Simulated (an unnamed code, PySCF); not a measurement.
Torsion Cl3–B2–Se4–H5 in BClFHSe (SMILES FB(Cl)[SeH]); at each angle all else is relaxed with GFN2-xTB, and the levels are single points there.
Geometry at 0° (charge 0, multiplicity 1):
```xyz
5

F     -0.96710     1.31880    -0.16210
B     -0.61566     0.08249     0.13741
Cl    -1.77697    -1.16855    -0.04143
Se     1.17669    -0.19789     0.74972
H      1.08939    -1.62264     0.93855
```

Quantity: the energy at 90° less that at 0°.

On the grid 0° to 330°, 90° is the highest and 0° the lowest point at MP2/CBS(def2-TZVPP, def2-QZVPP) + ΔCCSD(T)/def2-TZVPP.

Correlated levels freeze the cores. Filled d and f shells under p-block atoms count as core. CBS(a, b) extrapolates the correlation energy as X⁻³ and adds the Hartree–Fock energy of set b.

The values were computed with the unnamed code; PySCF for the dispersion terms.

Costs are ratios of core time to PBE/def2-TZVPP (roughly 7 s), for whole runs (searches for the state included, and forces where a run took them) on one shared machine, so rough; each difference counts from 10.27 kcal/mol (MP2/CBS(def2-TZVPP, def2-QZVPP) + ΔCCSD(T)/def2-TZVPP, a level with limits of its own).

```tsv
level	basis functions	cost
SVWN5/def2-TZVPP	166	×0.8
PBE/def2-TZVPP	166	×1
BLYP-D3(BJ)/def2-TZVPP	166	×1
r2SCAN/def2-TZVPP	166	×2
r2SCAN-D3(BJ)/def2-TZVPP	166	×2
B3LYP/def2-TZVPP	166	×2
B3LYP-D3(BJ)/def2-TZVPP	166	×2
PBE0/def2-TZVPP	166	×2
CCSD(T)/def2-SVP	83	×2
MP2/def2-QZVPP	303	×3
wB97M-V/def2-TZVPP	166	×4
CCSD(T)/def2-TZVPP	166	×20
```

### Question
With a budget of 10 times the cost of PBE/def2-TZVPP, which level comes closest?

### Answer
B3LYP/def2-TZVPP, at 0.12 kcal/mol; next are MP2/def2-QZVPP and BLYP-D3(BJ)/def2-TZVPP, both at 0.21 kcal/mol.

### Question
What does the step from CCSD(T)/def2-SVP to CCSD(T)/def2-TZVPP cost and buy?

### Answer
83 to 166 functions, cost ×10 (rough); the difference goes from 0.55 to 0.03 kcal/mol.

Each difference (kcal/mol): SVWN5/def2-TZVPP 0.92; PBE/def2-TZVPP 0.40; BLYP-D3(BJ)/def2-TZVPP 0.21; r2SCAN/def2-TZVPP 0.84; r2SCAN-D3(BJ)/def2-TZVPP 0.85; B3LYP/def2-TZVPP 0.12; B3LYP-D3(BJ)/def2-TZVPP 0.25; PBE0/def2-TZVPP 0.38; CCSD(T)/def2-SVP 0.55; MP2/def2-QZVPP 0.21; wB97M-V/def2-TZVPP -0.22; CCSD(T)/def2-TZVPP 0.03.
